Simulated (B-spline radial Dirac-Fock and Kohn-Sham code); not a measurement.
## Ionisation of each subshell: Np⁵¹⁺

System: neptunium as Np⁵¹⁺ in the configuration [Kr] 4d6; nuclear rms radius 5.7436 fm (A = 237).

Method: multi-electron Dirac-Fock with separately optimised hole states, Breit and Lamb-shift corrections added in first order. Computed with an atomic code on a B-spline grid. No correlation. Energies are counted from the vacuum level.

All terms are in eV, carry their sign (relaxation lowers the binding energy) and add up to the binding energy; ⟨r⟩ is the mean radius of the orbital in the initial state.

| subshell | −ε (Koopmans) | relaxation | Gaunt | retardation | self-energy | vacuum polarisation | binding energy | ⟨r⟩ (bohr) |
| --- | --- | --- | --- | --- | --- | --- | --- | --- |
| K (1s) | 122137.5 | -71.29 | -554.63 | 54.05 | -356.68 | 90.52 | 121299.4 | 0.013 |
| L1 (2s) | 25201.3 | -30.08 | -69.39 | 5.56 | -58.77 | 14.39 | 25063.0 | 0.056 |
| L2 (2p1/2) | 24376.7 | -35.71 | -115.27 | 10.97 | -5.46 | 1.75 | 24233.0 | 0.045 |
| L3 (2p3/2) | 20331.2 | -29.75 | -73.35 | 17.38 | -5.43 | -0.42 | 20239.6 | 0.055 |
| M1 (3s) | 8334.4 | -8.45 | -15.05 | 1.28 | -14.13 | 3.45 | 8301.5 | 0.143 |
| M2 (3p1/2) | 7966.5 | -9.57 | -24.31 | 1.97 | -1.70 | 0.47 | 7933.3 | 0.135 |
| M3 (3p3/2) | 6999.6 | -7.71 | -15.36 | 3.76 | -1.52 | -0.13 | 6978.6 | 0.152 |
| M4 (3d3/2) | 6430.5 | -10.16 | -11.09 | 1.05 | 0.86 | -0.15 | 6411.0 | 0.131 |
| M5 (3d5/2) | 6236.3 | -9.39 | -8.02 | 1.16 | 0.37 | -0.14 | 6220.3 | 0.136 |
| N1 (4s) | 3767.0 | -1.40 | -4.84 | 0.50 | -4.49 | 1.10 | 3757.8 | 0.293 |
| N2 (4p1/2) | 3595.3 | -1.55 | -7.56 | 0.68 | -0.53 | 0.15 | 3586.5 | 0.288 |
| N3 (4p3/2) | 3286.0 | -1.23 | -4.78 | 1.28 | -0.49 | -0.04 | 3280.8 | 0.315 |
| N4,5 (4d) | 2996.2 | -1.34 | -2.73 | 0.46 | 0.16 | -0.05 | 2992.7 | 0.310 |

For the deepest level, K (1s), the Breit terms make up -0.413 % of the binding energy, QED -0.219 % and orbital relaxation -0.059 %.

Spin-orbit splittings: 2p 3993.3 eV, 3p 954.7 eV, 3d 190.7 eV, 4p 305.7 eV.

Going to the tabulated ground configuration of the next ion removes an electron from N4,5 (4d), computed at 2992.7 eV. NIST lists 2969 ± 4 eV as the ionisation energy of this species (theoretical), -23.69 eV from the computed value. Where a p, d or f shell is open in either ion the computed value averages over both j values and all terms, while the table refers to the lowest levels; that difference holds spin-orbit splitting (largest in heavy or highly charged ions), term energies where several electrons share open shells, and correlation, and it can reach 10 % or more.
